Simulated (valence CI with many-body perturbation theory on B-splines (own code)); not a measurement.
**Fl LXIV: E2, M1 decay**

Method: valence CI with perturbative core correlation (CI+MBPT): five valence electrons over a frozen Dirac-Fock core [Kr] 4d10, a basis of 7 s, 7 p, 7 d, 7 f, 4 g, 2 h functions for each j, with the one-electron correlation potential Σ1, the two-electron term Σ2, the three-electron term Σ3, Breit, model QED; selected CI, second order for the rest, scaled by the run's own slope (own B-spline code, finite nucleus).

No measured spectrum was set against this ion. As an estimate, large intervals hold to a few tenths of a per cent, small ones and those within an open d or f shell to about a per cent. Among the levels kept, up to 440 cm⁻¹ of a level comes from second order outside the variational space, and about a tenth of that is noise between levels of different J, which matters for small intervals. Only levels of the ground parity were solved; by the run's estimate the other parity begins above the list, which can be wrong where configurations are misplaced. The start configuration was taken from a lighter ion of the sequence.

Lines 1 to 50 of 120 in falling wavelength, among levels below 904850 cm⁻¹, chosen from the decays that carry over 1 % of a level's rate. Wavelengths and rates use the calculated energies. Electric multipoles are in the length gauge, E1 and E2 with the static RPA response of the core. Weak lines are less certain than strong ones. Lines between different terms over intervals too small for the method are left out, as are lines whose strength nearly cancels. Branching is blank where the lifetime is uncertain.

Levels are named by their leading jj configuration (3d3/2^4 stands for four electrons in 3d with j = 3/2), which in mixed levels can hold well under half, so a name can repeat and another be missing. Letters in brackets count levels of one name in rising energy.

```tsv
λ vac (nm)	Upper	Lower	Type	A (s⁻¹)	Branch %
769.0	(4f5/2^4 4f7/2) J=11/2 [a]	(4f5/2^4 4f7/2) J=9/2 [a]	M1	2.62e+01	100.0
441.5	(4f5/2^4 4f7/2) J=1/2	(4f5/2^4 4f7/2) J=3/2 [a]	M1	4.40e+02	70.3
371.7	(4f5/2^4 4f7/2) J=9/2 [b]	(4f5/2^4 4f7/2) J=7/2 [b]	M1	2.54e+02	4.7
294.1	(4f5/2^4 4f7/2) J=11/2 [b]	(4f5/2^4 4f7/2) J=9/2 [b]	M1	3.11e+02	8.2
284.3	(4f5/2^3 4f7/2^2) J=21/2	(4f5/2^3 4f7/2^2) J=17/2 [a]	E2	8.55e-08	
276.8	(4f5/2^4 4f7/2) J=13/2	(4f5/2^4 4f7/2) J=15/2	M1	3.51e+02	99.1
266.6	(4f5/2^3 4f7/2^2) J=19/2	(4f5/2^3 4f7/2^2) J=17/2 [a]	M1	6.10e+02	92.6
223.9	(4f5/2^3 4f7/2^2) J=17/2 [b]	(4f5/2^3 4f7/2^2) J=17/2 [a]	M1	2.18e+01	1.7
169.5	(4f5/2^4 4f7/2) J=9/2 [b]	(4f5/2^4 4f7/2) J=11/2 [a]	M1	6.80e+02	12.6
161.6	(4f5/2^3 4f7/2^2) J=17/2 [b]	(4f5/2^3 4f7/2^2) J=15/2 [a]	M1	1.43e+01	1.1
155.7	(4f5/2^4 4f7/2) J=9/2 [a]	(4f5/2^4 4f7/2) J=7/2 [a]	M1	4.12e+03	97.2
138.9	(4f5/2^4 4f7/2) J=9/2 [b]	(4f5/2^4 4f7/2) J=9/2 [a]	M1	8.28e+02	15.3
116.2	(4f5/2^4 4f7/2) J=11/2 [b]	(4f5/2^4 4f7/2) J=13/2	M1	2.17e+03	57.3
115.3	(4f5/2^3 4f7/2^2) J=5/2 [c]	(4f5/2^3 4f7/2^2) J=3/2 [a]	M1	5.53e+03	1.2
107.5	(4f5/2^4 4f7/2) J=11/2 [b]	(4f5/2^4 4f7/2) J=11/2 [a]	M1	1.01e+03	26.5
105.4	(4f5/2^4 4f7/2) J=7/2 [b]	(4f5/2^4 4f7/2) J=5/2 [a]	M1	9.96e+03	25.9
98.55	(4f5/2^3 4f7/2^2) J=15/2 [c]	(4f5/2^3 4f7/2^2) J=15/2 [a]	M1	2.33e+03	1.0
94.34	(4f5/2^4 4f7/2) J=11/2 [b]	(4f5/2^4 4f7/2) J=9/2 [a]	M1	3.00e+02	7.9
91.47	(4f5/2^4 4f7/2) J=7/2 [b]	(4f5/2^4 4f7/2) J=7/2 [a]	M1	5.75e+03	14.9
76.65	(4f5/2^4 4f7/2) J=5/2 [b]	(4f5/2^4 4f7/2) J=3/2 [a]	M1	5.17e+03	5.0
76.53	(4f5/2^4 4f7/2) J=3/2 [b]	(4f5/2^4 4f7/2) J=1/2	M1	4.59e+02	2.3
73.41	(4f5/2^4 4f7/2) J=9/2 [b]	(4f5/2^4 4f7/2) J=7/2 [a]	M1	3.63e+03	67.2
71.67	(4f5/2^4 4f7/2) J=5/2 [b]	(4f5/2^4 4f7/2) J=5/2 [a]	M1	5.21e+03	5.0
71.04	(4f5/2^4 4f7/2) J=7/2 [c]	(4f5/2^4 4f7/2) J=5/2 [b]	M1	4.78e+03	10.3
65.23	(4f5/2^4 4f7/2) J=3/2 [b]	(4f5/2^4 4f7/2) J=3/2 [a]	M1	1.01e+03	5.0
64.93	(4f5/2^4 4f7/2) J=5/2 [b]	(4f5/2^4 4f7/2) J=7/2 [a]	M1	4.22e+03	4.1
63.07	(4f5/2^4 4f7/2) J=7/2 [c]	(4f5/2^4 4f7/2) J=9/2 [b]	M1	2.35e+03	5.1
61.59	(4f5/2^4 4f7/2) J=3/2 [b]	(4f5/2^4 4f7/2) J=5/2 [a]	M1	1.06e+03	5.3
53.92	(4f5/2^4 4f7/2) J=7/2 [c]	(4f5/2^4 4f7/2) J=7/2 [b]	M1	1.08e+03	2.3
43.38	(4f5/2^4 4f7/2) J=7/2 [c]	(4f5/2^4 4f7/2) J=9/2 [a]	M1	4.53e+03	9.8
41.34	(4f5/2^3 4f7/2^2) J=13/2 [a]	(4f5/2^4 4f7/2) J=11/2 [b]	M1	1.94e+04	1.7
38.57	(4f5/2^3 4f7/2^2) J=7/2 [a]	(4f5/2^4 4f7/2) J=9/2 [b]	M1	2.88e+04	1.4
37.29	(4f5/2^3 4f7/2^2) J=11/2 [a]	(4f5/2^4 4f7/2) J=9/2 [b]	M1	5.00e+04	4.0
36.79	(4f5/2^3 4f7/2^2) J=9/2 [b]	(4f5/2^4 4f7/2) J=11/2 [b]	M1	4.41e+04	4.4
36.76	(4f5/2^3 4f7/2^2) J=5/2 [b]	(4f5/2^4 4f7/2) J=5/2 [b]	M1	7.67e+04	4.7
36.30	(4f5/2^3 4f7/2^2) J=3/2 [b]	(4f5/2^4 4f7/2) J=3/2 [b]	M1	1.14e+05	14.1
35.68	(4f5/2^4 4f7/2) J=7/2 [c]	(4f5/2^4 4f7/2) J=5/2 [a]	M1	2.14e+03	4.6
34.94	(4f5/2^3 4f7/2^2) J=7/2 [a]	(4f5/2^4 4f7/2) J=7/2 [b]	M1	1.56e+05	7.6
33.92	(4f5/2^4 4f7/2) J=7/2 [c]	(4f5/2^4 4f7/2) J=7/2 [a]	M1	1.51e+03	3.3
33.52	(4f5/2^3 4f7/2^2) J=3/2 [b]	(4f5/2^4 4f7/2) J=5/2 [b]	M1	1.30e+05	16.2
32.97	(4f5/2^3 4f7/2^2) J=7/2 [b]	(4f5/2^4 4f7/2) J=9/2 [b]	M1	1.95e+04	2.2
32.70	(4f5/2^3 4f7/2^2) J=9/2 [b]	(4f5/2^4 4f7/2) J=9/2 [b]	M1	3.13e+05	31.5
32.48	(4f5/2^3 4f7/2^2) J=9/2 [a]	(4f5/2^4 4f7/2) J=9/2 [a]	M1	1.74e+05	7.1
32.28	(4f5/2^3 4f7/2^2) J=9/2 [d]	(4f5/2^4 4f7/2) J=11/2 [b]	M1	7.69e+04	7.5
32.15	(4f5/2^3 4f7/2^2) J=11/2 [c]	(4f5/2^4 4f7/2) J=11/2 [b]	M1	6.10e+05	62.0
32.15	(4f5/2^3 4f7/2^2) J=15/2 [a]	(4f5/2^4 4f7/2) J=13/2	M1	1.38e+05	11.3
31.57	(4f5/2^3 4f7/2^2) J=5/2 [b]	(4f5/2^4 4f7/2) J=7/2 [b]	M1	1.61e+05	9.9
31.23	(4f5/2^3 4f7/2^2) J=11/2 [a]	(4f5/2^4 4f7/2) J=13/2	M1	1.87e+04	1.5
31.22	(4f5/2^3 4f7/2^2) J=9/2 [c]	(4f5/2^4 4f7/2) J=9/2 [b]	M1	2.69e+04	3.9
30.89	(4f5/2^3 4f7/2^2) J=11/2 [b]	(4f5/2^4 4f7/2) J=9/2 [b]	M1	2.07e+04
```

Run time: the run behind this took 7.3 min of wall time on one thread of Intel Xeon at 2.3 GHz. The host was shared, so the time is rough.
